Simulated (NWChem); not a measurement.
|  | SMILES | formula | geometry optimised at |
|---|---|---|---|
| A | O=CCC(F)F | C3H4F2O | B3LYP/6-31G* (spherical d) |
| B | O[C@H]1CC1(F)F | C3H4F2O | B3LYP/6-31G* (spherical d) |
| C | FC1(F)COC1 | C3H4F2O | B3LYP/6-31G* (spherical d) |
| D | FB1NCC=C1F | C3H4BF2N | PBE0/def2-SVP |

### Question
Rank by dipole moment, lowest first, as NWChem gives it at PBE0/def2-SVP. Flexible species stand in one conformer each, which need not be the lowest.

### Answer
C (0.19 D), B (0.83 D), A (2.81 D), D (3.59 D)
